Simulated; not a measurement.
The numbers below are computed, except where a source is named.
The argon ion Ar3+, 15 electrons, occupied as [Ne] 3s2 3p3. Code: a radial shooting solver on a logarithmic mesh with Libxc functionals. Model: scalar-relativistic Kohn-Sham, PBE, spin-polarised, spherical densities, finite nucleus; open shells are filled with parallel spins first; Fermi nuclear charge, rms radius 3.4274 fm.

Normalised radial functions P(r) = r R(r), r in bohr:

```
   r/bohr * 2p down (the largest magnitude, 1.58, reaches the edge; | marks zero)
  0.00914 |*
  0.01022 |*
  0.01153 |*
    0.013 |*
  0.01465 |*
  0.01639 | *
  0.01848 | *
  0.02083 | *
  0.02349 |  *
  0.02628 |   *
  0.02963 |   *
   0.0334 |    *
  0.03766 |      *
  0.04246 |       *
   0.0475 |         *
  0.05355 |           *
  0.06038 |             *
  0.06808 |                *
  0.07614 |                  *
  0.08585 |                      *
   0.0968 |                         *
   0.1091 |                             *
   0.1221 |                                 *
   0.1376 |                                     *
   0.1552 |                                          *
    0.175 |                                              *
   0.1957 |                                                 *
   0.2207 |                                                    *
   0.2488 |                                                     *
   0.2805 |                                                      *
   0.3138 |                                                     *
   0.3538 |                                                   *
   0.3989 |                                                *
   0.4497 |                                            *
   0.5071 |                                      *
   0.5672 |                                *
   0.6395 |                          *
    0.721 |                    *
   0.8129 |              *
   0.9093 |          *
    1.025 |      *
    1.156 |   *
    1.303 | *
    1.458 |*
    1.644 |*
    1.853 *
    2.089 *
    2.337 *
    2.635 *
    2.971 *
     3.35 *
    3.747 *
    4.224 *
    4.763 *
```

2p down: eigenvalue -277.33 eV, 0 radial nodes, <r> = 0.376 bohr, 90 % of the charge inside 0.622 bohr.

Run time: the run behind this took 0.17 s of wall time on one thread of Intel Xeon Platinum 8259CL. The host was shared with other jobs.
